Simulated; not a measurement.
Results of a calculation; reference values are marked as such.
Polarisability of neutral neon, [Ne], at imaginary frequency. Code: a radial shooting solver on a logarithmic mesh with Libxc functionals. Model: scalar-relativistic Kohn-Sham, LB94 model potential, spin-polarised, spherical densities, finite nucleus; Fermi nuclear charge, rms radius 3.0055 fm. Response by self-consistent Sternheimer equations with the Hartree and adiabatic LDA kernel, the relativistic mass of each level held fixed and spin-orbit coupling left out.

w (hartree),alpha1(iw) (bohr^3),alpha2(iw) (bohr^5)
0.00266,2.594,7.248
0.0143,2.594,7.246
0.0360,2.591,7.239
0.0697,2.581,7.214
0.118,2.558,7.152
0.186,2.506,7.017
0.280,2.407,6.751
0.413,2.233,6.279
0.605,1.962,5.526
0.892,1.592,4.481
1.35,1.159,3.240
2.12,0.7256,1.998
3.59,0.3659,0.9744
6.94,0.1312,0.3297
17.5,0.02538,0.05870

Static values: alpha1 = 2.594 bohr^3 (0.3844 angstrom^3; uncoupled 2.986), alpha2 = 7.248 bohr^5, alpha3 = 40.87 bohr^7. C6 = 6.110, C8 = 85.23, triple-dipole C9 = 11.15 atomic units. One-pole (London) frequency 4 C6 / (3 alpha1^2) = 1.210 hartree, against 0.781 for minus the highest occupied eigenvalue. Recommended static value: 2.6611 bohr^3 (Schwerdtfeger and Nagle, 2023 table).

The calculation behind this took 3 s of wall time on one thread (processor not recorded).
